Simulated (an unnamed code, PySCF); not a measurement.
Energy difference R1 → P1 + 0.5 P2, each structure at its B3LYP-D3(BJ)/def2-TZVP stationary point, reached from a drawn start (curvature not checked).
R1, C3H9Al (SMILES [CH3][Al]([CH3])[CH3]) (charge 0, multiplicity 1):
```xyz
13

Al    -0.02574    -0.00178     0.00113
C     -0.23173     1.93916     0.20402
C      1.77269    -0.77674     0.12989
C     -1.56956    -1.16526    -0.33337
H      0.31358     2.47284    -0.58190
H      0.19419     2.28311     1.15245
H     -1.27133     2.27151     0.16720
H      2.49487    -0.22548    -0.48014
H      1.81180    -1.82644    -0.16961
H      2.14099    -0.71998     1.16058
H     -1.56058    -1.51659    -1.37174
H     -1.54018    -2.06404     0.29010
H     -2.52911    -0.67040    -0.16861
```
P1, C2H6Al (SMILES [CH3][Al][CH3]) (charge 0, multiplicity 2):
```xyz
9

Al    -0.113     1.052    -0.183
C      1.663     0.242     0.140
C     -1.671    -0.166    -0.153
H      2.493     0.948     0.111
H      1.851    -0.535    -0.610
H      1.666    -0.249     1.119
H     -1.537    -0.948    -0.909
H     -1.724    -0.666     0.821
H     -2.629     0.323    -0.336
```
P2: C2H6 (SMILES CC), charge 0, multiplicity 1.

```tsv
level	reaction energy (kcal/mol)	minus MP2/CBS(aug-cc-pV(T+d)Z, aug-cc-pV(Q+d)Z) + ΔCCSD(T)/aug-cc-pV(T+d)Z	cost
HF/aug-cc-pV(T+d)Z	25.62	-12.27	-
HF/aug-cc-pV(Q+d)Z	25.61	-12.29	-
SVWN5/def2-TZVPPD	37.65	-0.24	×0.6
PBE/def2-TZVPPD	32.98	-4.92	×1
PBE-D3(BJ)/def2-TZVPPD	33.54	-4.36	×1
PBE-D4/def2-TZVPPD	33.63	-4.27	×1
BLYP/def2-TZVPPD	32.60	-5.30	×1
BLYP-D3(BJ)/def2-TZVPPD	33.68	-4.22	×1
BLYP-D4/def2-TZVPPD	33.65	-4.24	×1
revPBE/def2-TZVPPD	31.17	-6.73	×0.9
revPBE-D3(BJ)/def2-TZVPPD	31.99	-5.91	×0.9
r2SCAN/def2-TZVPPD	34.43	-3.46	×2
r2SCAN-D3(BJ)/def2-TZVPPD	34.73	-3.17	×2
r2SCAN-D4/def2-TZVPPD	34.71	-3.19	×2
B97M-V/def2-TZVPPD	37.51	-0.39	×3
B3LYP/def2-TZVPPD	33.95	-3.95	×2
B3LYP-D3(BJ)/def2-TZVPPD	34.89	-3.00	×2
PBE0/def2-TZVPPD	33.67	-4.23	×1
PBE0-D3(BJ)/def2-TZVPPD	34.27	-3.62	×1
PBE0-D4/def2-TZVPPD	34.30	-3.59	×1
BHLYP/def2-TZVPPD	34.60	-3.30	×1
BHLYP-D3(BJ)/def2-TZVPPD	35.44	-2.46	×1
BHLYP-D4/def2-TZVPPD	35.50	-2.40	×1
M06-2X/def2-TZVPPD	35.92	-1.98	-
CAM-B3LYP/def2-TZVPPD	35.47	-2.43	×2
CAM-B3LYP-D3(BJ)/def2-TZVPPD	36.15	-1.75	×2
CAM-B3LYP-D4/def2-TZVPPD	36.15	-1.75	×2
wB97X-V/def2-TZVPPD	37.78	-0.11	×3
wB97M-V/def2-TZVPPD	39.15	1.25	×3
B2PLYP-D4/def2-TZVPPD	35.95	-1.95	×2
MP2/aug-cc-pV(T+d)Z	37.16	-0.74	-
MP2/aug-cc-pV(Q+d)Z	37.78	-0.12	×4
MP2/CBS(aug-cc-pV(T+d)Z, aug-cc-pV(Q+d)Z)	38.24	0.34	-
SCS-MP2/aug-cc-pV(D+d)Z	35.31	-2.59	-
SCS-MP2/aug-cc-pV(T+d)Z	37.06	-0.84	-
SCS-MP2/aug-cc-pV(Q+d)Z	37.78	-0.11	-
CCSD/aug-cc-pV(D+d)Z	34.64	-3.26	-
CCSD/aug-cc-pV(T+d)Z	36.17	-1.73	-
CCSD(T)/aug-cc-pV(D+d)Z	35.13	-2.77	×10
MP2/CBS(aug-cc-pV(T+d)Z, aug-cc-pV(Q+d)Z) + ΔCCSD(T)/aug-cc-pV(T+d)Z	37.90	0.00	×800*
```

 The comparison column counts from a level with limits of its own.

P less R. No zero-point or thermal terms; singlets are restricted closed shells; open shells are unrestricted.

Correlated levels freeze the cores. CBS(a, b) extrapolates the correlation energy as X⁻³ and adds the Hartree–Fock energy of set b.

Programs: the unnamed code with Gaussian orbitals; PySCF for M06-2X and the D3/D4 terms. Each number belongs to the level named beside it.

Costs are rough ratios of core time to PBE/def2-TZVPPD (about 15 s over the structures, on one shared machine); a dash marks a level with no comparable run of its own. A star marks coupled-cluster runs past 200 virtual orbitals, where the program's memory plan changes under this machine's limit, so their costs aren't comparable with smaller runs.
